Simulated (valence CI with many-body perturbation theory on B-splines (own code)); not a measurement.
**Lv83+: E2, M1 decay**

Method: valence CI with perturbative core correlation (CI+MBPT): five valence electrons over a frozen Dirac-Fock core [Ar] 3d10, radial functions for each j: 11 s, 11 p, 10 d, 8 f, 5 g, 2 h, with the one-electron correlation potential Σ1 (screened to all orders), the two-electron term Σ2, the three-electron term Σ3, Breit, model QED; selected single and double excitations, second order for the rest, scaled by the run's own slope (own B-spline code, finite nucleus).

The last digits are not significant, and no measured levels were compared; by estimate large intervals hold to a few tenths of a per cent, small ones and those within an open d or f shell to about a per cent. Among the levels kept, up to 2300 cm⁻¹ of a level comes from second order outside the variational space, and about a tenth of that is noise between levels of different J, which matters for small intervals. The start configuration was taken from a lighter ion of the sequence.

Lines 1 to 42 of 42 in falling wavelength, among levels below 2674.7 eV, chosen from the decays that carry over 1 % of a level's rate. Wavelengths and rates use the calculated energies. Electric multipoles are in the length gauge, E1 and E2 with the static RPA response of the core. Weak lines are less certain than strong ones. Lines between different terms over intervals too small for the method are left out, as are lines whose strength nearly cancels. The highest levels of a list are the least certain.

Levels are named by their leading jj configuration (3d3/2^4 stands for four electrons in 3d with j = 3/2), which in mixed levels can hold well under half, so a name can repeat and another be missing. Letters in brackets count levels of one name in rising energy.

```
λ vac (Å)                               Upper                           Lower  Type   A (s⁻¹)  Branch %
    61.30      (4s^2 4p1/2 4p3/2 4d5/2) J=9/2  (4s^2 4p1/2 4p3/2 4d3/2) J=7/2    M1  4.68e+07       1.0
    10.80  (4s^2 4p1/2 4p3/2 4d5/2) J=7/2 [a]      (4s^2 4p1/2^2 4d5/2) J=5/2    M1  6.96e+09      55.8
    10.80  (4s^2 4p1/2 4p3/2 4d5/2) J=7/2 [a]      (4s^2 4p1/2^2 4d5/2) J=5/2    E2  3.59e+08       2.9
    10.70      (4s^2 4p1/2 4p3/2 4d5/2) J=9/2      (4s^2 4p1/2^2 4d5/2) J=5/2    E2  2.57e+09      57.5
    10.66  (4s^2 4p1/2 4p3/2 4d3/2) J=5/2 [a]      (4s^2 4p1/2^2 4d3/2) J=3/2    M1  3.73e+09       5.7
    10.66  (4s^2 4p1/2 4p3/2 4d3/2) J=5/2 [a]      (4s^2 4p1/2^2 4d3/2) J=3/2    E2  1.40e+09       2.1
    10.64  (4s^2 4p1/2 4p3/2 4d3/2) J=1/2 [a]      (4s^2 4p1/2^2 4d3/2) J=3/2    M1  7.63e+09      11.4
    10.63          (4s^2 4p1/2 4p3/2^2) J=3/2      (4s^2 4p1/2^2 4p3/2) J=3/2    M1  1.20e+10      89.6
    10.63          (4s^2 4p1/2 4p3/2^2) J=3/2      (4s^2 4p1/2^2 4p3/2) J=3/2    E2  1.38e+09      10.3
    10.61                (4s^2 4p3/2^3) J=3/2      (4s^2 4p1/2 4p3/2^2) J=1/2    M1  2.99e+09       2.4
    10.61                (4s^2 4p3/2^3) J=3/2      (4s^2 4p1/2 4p3/2^2) J=1/2    E2  1.86e+09       1.5
    10.57      (4s^2 4p1/2 4p3/2 4d3/2) J=7/2      (4s^2 4p1/2^2 4d3/2) J=3/2    E2  2.88e+09      11.8
    10.55          (4s^2 4p1/2 4p3/2^2) J=5/2      (4s^2 4p1/2^2 4p3/2) J=3/2    E2  5.06e+09      19.6
    10.55          (4s^2 4p1/2 4p3/2^2) J=5/2      (4s^2 4p1/2^2 4p3/2) J=3/2    M1  2.01e+09       7.8
    10.49                (4s^2 4p3/2^3) J=3/2      (4s^2 4p1/2 4p3/2^2) J=5/2    E2  7.87e+09       6.3
    10.49                (4s^2 4p3/2^3) J=3/2      (4s^2 4p1/2 4p3/2^2) J=5/2    M1  3.10e+09       2.5
    10.44          (4s^2 4p1/2 4p3/2^2) J=1/2      (4s^2 4p1/2^2 4p3/2) J=3/2    M1  6.25e+09      62.9
    10.44          (4s^2 4p1/2 4p3/2^2) J=1/2      (4s^2 4p1/2^2 4p3/2) J=3/2    E2  3.65e+09      36.7
    10.41                (4s^2 4p3/2^3) J=3/2      (4s^2 4p1/2 4p3/2^2) J=3/2    M1  1.24e+10      10.0
    10.41                (4s^2 4p3/2^3) J=3/2      (4s^2 4p1/2 4p3/2^2) J=3/2    E2  1.57e+09       1.3
    7.295      (4s 4p1/2^2 4d3/2 4f5/2) J=9/2      (4s^2 4p1/2^2 4f5/2) J=5/2    E2  1.78e+10       6.6
    7.293      (4s 4p1/2^2 4d3/2 4d5/2) J=9/2      (4s^2 4p1/2^2 4d5/2) J=5/2    E2  1.25e+10       2.6
    7.292  (4s 4p1/2^2 4p3/2 4d3/2) J=5/2 [a]      (4s^2 4p1/2^2 4p3/2) J=3/2    E2  9.96e+09       2.9
    7.290  (4s 4p1/2^2 4d3/2 4f7/2) J=9/2 [a]      (4s^2 4p1/2^2 4f7/2) J=7/2    E2  9.61e+09       1.0
    7.281          (4s 4p1/2^2 4d3/2^2) J=3/2      (4s^2 4p1/2^2 4d3/2) J=3/2    E2  9.28e+09       3.1
    7.247      (4s 4p1/2^2 4p3/2 4d3/2) J=7/2      (4s^2 4p1/2^2 4p3/2) J=3/2    E2  1.82e+10       6.1
    7.243  (4s 4p1/2^2 4d3/2 4f7/2) J=7/2 [b]      (4s^2 4p1/2^2 4f7/2) J=7/2    E2  1.96e+10       1.9
    7.239     (4s 4p1/2^2 4d3/2 4f7/2) J=11/2      (4s^2 4p1/2^2 4f7/2) J=7/2    E2  1.77e+10       2.0
    7.236          (4s 4p1/2^2 4d3/2^2) J=5/2      (4s^2 4p1/2^2 4d3/2) J=3/2    E2  3.49e+10       9.4
    7.225  (4s 4p1/2^2 4d3/2 4f7/2) J=9/2 [b]      (4s^2 4p1/2^2 4f7/2) J=7/2    E2  1.06e+10       1.1
    7.213  (4s 4p1/2^2 4d3/2 4f7/2) J=5/2 [b]      (4s^2 4p1/2^2 4f7/2) J=7/2    E2  2.03e+10       1.8
    7.190      (4s 4p1/2^2 4d3/2 4f7/2) J=3/2      (4s^2 4p1/2^2 4f7/2) J=7/2    E2  1.98e+10       1.7
    7.177          (4s 4p1/2^2 4d3/2^2) J=1/2      (4s^2 4p1/2^2 4d3/2) J=3/2    E2  2.54e+10       7.0
    6.392          (4s 4p1/2^2 4d5/2^2) J=7/2      (4s^2 4p1/2^2 4d5/2) J=5/2    E2  8.42e+10       1.2
    6.390          (4s 4p1/2^2 4d5/2^2) J=3/2      (4s^2 4p1/2^2 4d5/2) J=5/2    E2  7.21e+10       1.3
    6.372      (4s 4p1/2^2 4d3/2 4d5/2) J=1/2      (4s^2 4p1/2^2 4d3/2) J=3/2    E2  5.65e+10       1.8
    6.363      (4s 4p1/2^2 4p3/2 4d5/2) J=1/2      (4s^2 4p1/2^2 4p3/2) J=3/2    E2  5.15e+10       1.6
    6.071  (4s^2 4p1/2 4d5/2 4f5/2) J=7/2 [b]      (4s^2 4p1/2^2 4d5/2) J=5/2    E2  6.36e+10       1.2
    6.043  (4s^2 4p1/2 4d5/2 4f5/2) J=3/2 [b]      (4s^2 4p1/2^2 4d5/2) J=5/2    E2  5.82e+10       1.2
    6.035      (4s^2 4p1/2 4p3/2 4f5/2) J=1/2      (4s^2 4p1/2^2 4p3/2) J=3/2    E2  5.96e+10       2.9
    6.030  (4s^2 4p1/2 4d5/2 4f5/2) J=1/2 [b]      (4s^2 4p1/2^2 4d5/2) J=5/2    E2  6.12e+10       1.2
    6.023      (4s^2 4p1/2 4d3/2 4f5/2) J=1/2      (4s^2 4p1/2^2 4d3/2) J=3/2    E2  6.00e+10       2.5
```

Timing: a run of the calculation behind this took 4 min (wall time) on one thread of Arm Neoverse V2. The host was shared with other jobs.
